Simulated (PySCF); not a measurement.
Species: C5H8F3PS.
Atom-mapped SMILES: `[CH3:1][S:2][CH2:3][P:4]([CH3:5])[C:6]([F:7])=[C:8]([F:9])[F:10]` (hydrogens: H11, H12, H13 on C1; H14, H15 on C3; H16, H17, H18 on C5)

The same species was optimised twice, with GFN2-xTB and with PBE0-D3(BJ)/def2-SVP (PySCF), and the same property calculations (PySCF, gas phase) were run on both structures.

| coordinate | GFN2-xTB | PBE0-D3(BJ)/def2-SVP | change |
| --- | --- | --- | --- |
| S2–C3 (Å) | 1.831 | 1.809 | -0.022 |
| C8–F9 (Å) | 1.324 | 1.306 | -0.018 |
| C8–F10 (Å) | 1.330 | 1.314 | -0.016 |
| C1–S2 (Å) | 1.811 | 1.804 | -0.007 |
| C6=C8 (Å) | 1.328 | 1.334 | +0.006 |
| C6–F7 (Å) | 1.344 | 1.340 | -0.004 |
| P4–C5 (Å) | 1.841 | 1.845 | +0.004 |
| P4–C6 (Å) | 1.844 | 1.842 | -0.002 |
| C3–P4 (Å) | 1.858 | 1.857 | -0.001 |
| C6–C8–F9 (°) | 127.3 | 125.4 | -1.9 |
| C3–P4–C5 (°) | 99.7 | 101.5 | +1.8 |
| C1–S2–C3 (°) | 97.7 | 99.4 | +1.7 |
| C3–P4–C6 (°) | 98.7 | 100.3 | +1.6 |
| F9–C8–F10 (°) | 110.7 | 112.2 | +1.5 |
| P4–C6–C8 (°) | 123.9 | 125.0 | +1.1 |
| F7–C6–C8 (°) | 118.9 | 117.8 | -1.1 |
| C5–P4–C6 (°) | 96.9 | 97.6 | +0.7 |
| C1–S2–C3–P4 (°) | 174 | -177 | +9 |
| S2–C3–P4–C5 (°) | 52 | 54 | +2 |
| C3–P4–C6–F7 (°) | 128 | 129 | +1 |

Rotational constants: A = 1116, B = 745.7, C = 571.5 MHz (GFN2-xTB) against A = 1136, B = 738.1, C = 564.1 MHz (PBE0-D3(BJ)/def2-SVP). Point groups within 0.08 Å: C1 and C1.

On the GFN2-xTB structure: HOMO (eV) -6.51 [PBE0/pcSseg-1]; LUMO (eV) -0.12 [PBE0/pcSseg-1]; dipole (D) 2.73 [PBE0/pcSseg-1]; GIAO shielding of C1 (ppm) 164.1 [PBE0/pcSseg-1]; GIAO shielding of S2 (ppm) 575.9 [PBE0/pcSseg-1]; GIAO shielding of C3 (ppm) 149.3 [PBE0/pcSseg-1]; GIAO shielding of P4 (ppm) 368.4 [PBE0/pcSseg-1]; GIAO shielding of C5 (ppm) 179.7 [PBE0/pcSseg-1]; GIAO shielding of C6 (ppm) 49.0 [PBE0/pcSseg-1]; GIAO shielding of F7 (ppm) 376.2 [PBE0/pcSseg-1]; GIAO shielding of C8 (ppm) 17.6 [PBE0/pcSseg-1].

Question: What do these properties become on the PBE0-D3(BJ)/def2-SVP structure?

Answer: 
```csv
property,level,on GFN2-xTB,on PBE0-D3(BJ)/def2-SVP,change
HOMO (eV),PBE0/pcSseg-1,-6.51,-6.46,+0.05
LUMO (eV),PBE0/pcSseg-1,-0.12,-0.01,+0.11
dipole (D),PBE0/pcSseg-1,2.73,2.81,+0.08
"energy, GFN2-xTB geometry as zero (kcal/mol)",PBE0/pcSseg-1,0.0,-1.1,-1.1
GIAO shielding of C1 (ppm),PBE0/pcSseg-1,164.1,162.7,-1.4
GIAO shielding of S2 (ppm),PBE0/pcSseg-1,575.9,588.9,+13.0
GIAO shielding of C3 (ppm),PBE0/pcSseg-1,149.3,151.1,+1.8
GIAO shielding of P4 (ppm),PBE0/pcSseg-1,368.4,367.1,-1.3
GIAO shielding of C5 (ppm),PBE0/pcSseg-1,179.7,178.8,-0.9
GIAO shielding of C6 (ppm),PBE0/pcSseg-1,49.0,50.9,+1.9
GIAO shielding of F7 (ppm),PBE0/pcSseg-1,376.2,380.5,+4.3
GIAO shielding of C8 (ppm),PBE0/pcSseg-1,17.6,19.6,+2.0
```

The heavy atoms differ by 0.073 Å rms after alignment. Among bonds between heavy atoms S2–C3 changes most (-0.022 Å). Changes are differences of the printed values. Neither structure is proved a minimum here.

The values belong to the conformer `[CH3:1][S:2][CH2:3][P:4]([CH3:5])[C:6]([F:7])=[C:8]([F:9])[F:10]`: C1–S2–C3–P4 -177°, S2–C3–P4–C5 54°, C3–P4–C6–F7 129°.

Wall-clock times with 18 atoms in the input: PBE0/pcSseg-1 NMR shielding (2 runs), 56 to 81 s each; PBE0-D3(BJ)/def2-SVP geometry optimisation, 7.2 min. They ran on one thread of Arm Neoverse N1 or Arm Neoverse V1. This isn't a like-for-like benchmark. The hosts were shared with other jobs, which can slow a run.
